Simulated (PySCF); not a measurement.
## Exercise with solution: oscillator strength and radiative lifetime

Al2(mu-F)2(Br)4 (Al2Br4F2), SMILES [F][Al]([Br])[Br].[F][Al]([Br])[Br] (of the two monomers; the molecule is their bridged dimer), neutral, multiplicity 1.

The structure is a stationary point at B3LYP-D3(BJ)/def2-SVP. The isomer is the one that the SMILES or the coordinates give; other isomers of the formula were not compared.

TDA-CAM-B3LYP/def2-SVPD (PySCF 2.14.0) puts the first singlet state with f over 0.02 at 6.73 eV (vertical), with the transition dipole (0.000, 0.682, 0.000) in atomic units.

Question: Find the oscillator strength, the wavelength and the radiative lifetime that this transition would have in vacuum if emission retraced absorption.

Answer: 
|μ|² = 0.4651 au, so |μ| = 1.73 D. ΔE = 6.73/27.211 = 0.2473 hartree. f = (2/3) ΔE |μ|² = 0.077 (the program prints 0.077).
λ = 1239.84/6.73 = 184 nm; ν = 54281 cm⁻¹.
Einstein's coefficient A = 0.6670 ν² f s⁻¹ (ν in cm⁻¹) = 1.5e8 s⁻¹, so τ = 1/A = 6.6 ns. This state is S2; the lower singlet has f = 0.000. The figure is the radiative limit of this one transition; relaxation, internal conversion, crossing to triplets and a medium change what is measured.
